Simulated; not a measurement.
Exchange energies: the exact (Fock) value of the Kohn-Sham orbitals and density-functional approximations, in hartree. Species: Rg [Rn] 5f14 6d10 7s1; Eu2+ [Xe] 4f7; Bh [Rn] 5f14 6d5 7s2; Zn19+ [Ne] 3s1; Si3+ [Ne] 3s1. Calculated with a radial shooting solver on a logarithmic mesh with Libxc functionals: non-relativistic Kohn-Sham, PBE, spin-polarised, spherical densities, point nucleus. Every spin shell is full or empty, so the densities are truly spherical. Functionals are evaluated on that one density, not self-consistently.

| functional | Rg | Eu2+ | Bh | Zn19+ | Si3+ |
|---|---|---|---|---|---|
| exact | -586.915 | -230.091 | -553.071 | -48.4366 | -19.4788 |
| LDA | -567.58 | -220.40 | -534.66 | -44.560 | -17.836 |
| B88 | -587.04 | -230.51 | -553.32 | -48.355 | -19.481 |
| RPBE | -585.37 | -229.86 | -551.74 | -48.343 | -19.494 |
| PW91 | -586.95 | -230.45 | -553.24 | -48.266 | -19.448 |
| OPTX | -600.07 | -233.95 | -565.38 | -48.464 | -19.480 |
| SOGGA | -577.52 | -225.68 | -544.20 | -46.661 | -18.755 |
| B86b | -586.60 | -230.39 | -552.91 | -48.364 | -19.496 |
| G96 | -589.57 | -231.34 | -555.68 | -48.448 | -19.499 |
| TPSS | -583.85 | -229.55 | -550.32 | -48.440 | -19.534 |
| revTPSS | -581.65 | -228.26 | -548.18 | -48.086 | -19.409 |
| MS2 | -582.77 | -228.91 | -549.27 | -48.370 | -19.513 |

Run times: 5 timed runs behind this took 0.12 to 0.42 s of wall time each (median 0.3 s), on one thread (processor not recorded).
